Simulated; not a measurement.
All-electron atom: Pu III in [Xe] 4f14 5d10 5f6 6s1 6p6 6f1 (not the ground configuration). All-electron calculation, scalar-relativistic Kohn-Sham, r2SCAN, spin-polarised, spherical densities, finite nucleus; open shells are filled with parallel spins first (spin-orbit coupling, left out, can overturn this in heavy ions); meta-GGA in the generalised Kohn-Sham scheme; Fermi nuclear charge, rms radius 5.8948 fm. Program: a radial shooting solver on a logarithmic mesh with Libxc functionals.

Normalised radial functions P(r) = r R(r), r in bohr:

```
   r/bohr * 5d down, o 6s down, + 6f up (the largest magnitude, 1.26, reaches the edge; | marks zero, & curves that meet)
 0.002377                             & o
 0.002811                             &  o
 0.003326                             &  o
 0.003934                             &  o
 0.004654                             &  o
 0.005461                             &  o
  0.00646                             &  o
 0.007642                             & o
  0.00904                             & o
  0.01069                             & o
  0.01255                             &o
  0.01485                             &*
  0.01756                            o+*
  0.02077                           o +*
  0.02457                          o  + *
  0.02884                         o   +  *
  0.03411                         o   +   *
  0.04035                         o   +    *
  0.04774                          o  +      *
  0.05647                            o+        *
  0.06627                             +o        *
  0.07839                             +   o      *
  0.09273                             |+   o    *
   0.1097                             |+    o  *
   0.1298                             |+  o*
   0.1535                             *&
   0.1801                       * o   |+
   0.2131                 *    o      | +
   0.2521              *      o       | +
   0.2982               *        o    |+
   0.3527                    *        |&
   0.4139                             &      o
   0.4896                            +|          *o
   0.5792                           + |          o         *
   0.6852                          +  |    o                    *
   0.8105                        o +  |                          *
   0.9512               o          +  |                       *
    1.125         o                +  |                 *
    1.331       o                   + |          *
    1.574          o                 +|     *
    1.863               o             |+ *
    2.186                   o         |*+
    2.586                        o    *   +
    3.058                           o *     +
    3.618                            o*      +
     4.28                             &        +
    5.063                             &         +
    5.941                             &         +
    7.028                             &       +
    8.314                             &     +
    9.835                             &   +
    11.63                             & +
    13.65                             &+
    16.15                             &
     19.1                             &
```

5d down: eigenvalue -126.53 eV, 2 radial nodes at r = 0.152, 0.412 bohr, <r> = 0.840 bohr, 90 % of the charge inside 1.22 bohr. 6s down (empty): eigenvalue -67.415 eV, 5 radial nodes at r = 0.0148, 0.0611, 0.157, 0.345, 0.747 bohr, <r> = 1.43 bohr, 90 % of the charge inside 2.04 bohr. 6f up: eigenvalue -6.119 eV, 2 radial nodes at r = 0.415, 1.74 bohr, <r> = 5.97 bohr, 90 % of the charge inside 8.63 bohr.

Run time: the run behind this took 0.37 s of wall time on one thread (processor not recorded).
